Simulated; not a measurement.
Values are calculated unless marked as measured or tabulated.
Correlation energies from several functionals, in hartree. Species: Ne3+ [He] 2s2 2p3; Sb [Kr] 4d10 5s2 5p3; Re [Xe] 4f14 5d5 6s2. Code: a radial shooting solver on a logarithmic mesh with Libxc functionals. Model: non-relativistic Kohn-Sham, r2SCAN, spin-polarised, spherical densities, point nucleus; meta-GGA in the generalised Kohn-Sham scheme. Every spin shell is full or empty, so the densities are truly spherical. Functionals are evaluated on that one density, not self-consistently.

functional,Ne3+,Sb,Re
PW92,-0.51027,-4.8339,-7.6665
VWN5,-0.51321,-4.8554,-7.6988
PZ,-0.50130,-4.8307,-7.6662
Wigner,-0.28102,-2.6493,-3.9439
LYP,-0.22653,-2.5538,-3.9900
PW91,-0.22551,-2.9209,-4.8074
OP (B88),-0.22995,-2.4748,-3.8973
TPSS,-0.20489,-2.7047,-4.4726
revTPSS,-0.21184,-2.7382,-4.5136
r2SCAN,-0.20244,-2.7142,-4.5516
B95,-0.23422,-3.2836,-5.5403
Tao-Mo,-0.17287,-2.6106,-4.3708

Run times: 3 timed runs behind this took 0.08 to 0.27 s of wall time each, on one thread (processor not recorded).
